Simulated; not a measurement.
`BC([SiH3])Cl` → `BC[SiH2]Cl`  (isomerisation)

Gas-phase electronic energies from the program, PBE0-D4/def2-TZVP geometries. CBS: MP2 limit from def2 TZ/QZ plus the TZ coupled-cluster correction, frozen cores. Functionals use def2-TZVPP. B3LYP here is the variant with VWN-RPA as its local correlation; programs differ in this. One conformer a species, not always the lowest.

```csv
level,ΔE (kJ/mol)
PBE0-D4,-173.2
PBE-QIDH,-179.6
revPBE,-168.5
BLYP,-167.1
r2SCAN,-176.7
B3LYP,-173.2
BHLYP,-180.1
CCSD/def2-TZVPP,-176.1
```

(1) What does CCSD(T)/CBS give? (Estimate.)

(2) What do rigid-rotor, harmonic-oscillator terms from PBE0-D4/def2-TZVP frequencies (298.15 K, 1 bar) make of the CCSD(T)/CBS value? (Best estimate.)

Largest T1 diagnostic among the species: 0.011.

## Answers

(1) The program gave: -175.2 kJ/mol. The listed levels differ from it by 2.0, -4.4, 6.7, 8.1, -1.5, 2.0, -4.9, -0.9 kJ/mol.

(2) The calculation gave: ΔZPE = +7.9 kJ/mol, ΔH = -167.2 kJ/mol, ΔS = 5 J/(mol·K), ΔG = -168.7 kJ/mol.

From PBE to PBE0 (25 % exact exchange), in def2-TZVPP and without D4, ΔE moves by −7.5 kJ/mol. In def2-TZVPP, CCSD(T) changes the Hartree–Fock value by +11.9 kJ/mol (the triples alone add +2.7 kJ/mol) and MP2 changes it by +5.5 kJ/mol.

CCSD(T)/CBS has its own doubt, a few kJ/mol and more with outer-core shells, so smaller differences from it don't rank the levels.

Wall-clock times of runs on species here (10 atoms): PBE0-D4/def2-TZVPP single point (2 runs), 4.5 to 7.5 s each; PBE0-D4/def2-TZVP relaxation (2 runs), 64 to 69 s each; CCSD(T)/def2-TZVPP single point (2 runs), 1.9 to 2.2 min each; PBE0-D4/def2-TZVP vibrational analysis (2 runs), 2.9 to 4.4 min each. They ran on 2 threads of Arm Neoverse V1 or Intel Xeon Platinum 8259CL. The hosts were shared, and the program was a development build.
